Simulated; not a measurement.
Saddle point of CH9ClSi2, singlet (CH₈Si₂ ([CH3][SiH2][SiH3]) + HCl → CH₅ClSi ([CH3][SiH2][Cl]) + SiH₄; bonds formed: Si1–Cl7, Si2–H6; bonds broken: Si1–Si2, H6–Cl7), PBE0-D4/def2-TZVP structure:

Si1  (-0.812, 0.209, -0.018)
Si2  (0.821, -1.479, 1.008)
H3  (-1.205, -1.171, -0.492)
H4  (-1.904, 0.626, 0.878)
C5  (-0.348, 1.162, -1.537)
H6  (0.532, 0.235, 1.043)
Cl7  (0.622, 1.961, 1.369)
H8  (1.964, -1.254, 1.926)
H9  (-0.220, -2.319, 1.642)
H10  (1.282, -2.019, -0.292)
H11  (-0.473, 2.231, -1.364)
H12  (-0.961, 0.833, -2.381)
H13  (0.701, 0.985, -1.781)
(Å)

Energies are electronic, without zero-point energy. Barriers and step energies count from the start structure reached by relaxing down the imaginary mode; all methods use the PBE0-D4 structures, on which another method's saddle can fall below an end. Basis: def2-TZVPP, with def2-QZVPP for the basis limit; cores frozen in the correlated methods. B3LYP uses VWN-RPA correlation. Extrapolation: Hartree–Fock as exp(−7.88 √X), correlation as X^−2.97.

```
      method  barrier (kJ/mol)  step energy (kJ/mol)
       SPW92              98.4                 -77.6
      PBE-D4             121.0                 -81.4
     BLYP-D4             132.2                 -93.0
   r2SCAN-D4             127.4                 -96.6
      B97M-V             146.0                 -95.3
     PBE0-D4             136.8                 -88.6
    B3LYP-D4             144.7                 -97.9
  r2SCAN0-D4                 ?                 -99.7
    BHLYP-D4                 ?                -106.7
CAM-B3LYP-D4             155.9                -101.9
     wB97X-V             157.4                -100.2
     wB97M-V             147.4                -105.4
      B2PLYP             153.9                -102.7
    PBE-QIDH             149.3                 -98.9
  RPA on PBE             164.9                 -97.6
          HF                 ?                -122.6
         MP2             152.2                -106.3
        CCSD             173.0                -100.2
     CCSD(T)             163.0                 -97.4
```

(1) Fill in the withheld barriers. (To be estimated.)

No T1 diagnostic of these runs exceeds 0.013.

Answers

(1) Computed: HF 207.5; BHLYP-D4 161.7; r2SCAN0-D4 139.4 kJ/mol. Each is the energy of the saddle less that of the start structure, by the same method.

For comparison, the barrier by CCSD(T) at an estimated basis limit (MP2 extrapolated from triple and quadruple zeta, plus CCSD(T) − MP2 in triple zeta) is 151.3 kJ/mol.

Labels in which every atom is bracketed show which atoms are joined, not bond orders.

For scale, one of the runs: CCSD(T)/def2-TZVPP, 283 basis functions, launched by `dft run in.yaml --threads 8 --pin off --events-out ev --progress --plain --max-ram 19148MiB`. Time: 54 s of wall clock on 8 CPU threads of an Intel Xeon Platinum 8259CL; the host was shared. Peak host memory: 7.6 GiB.
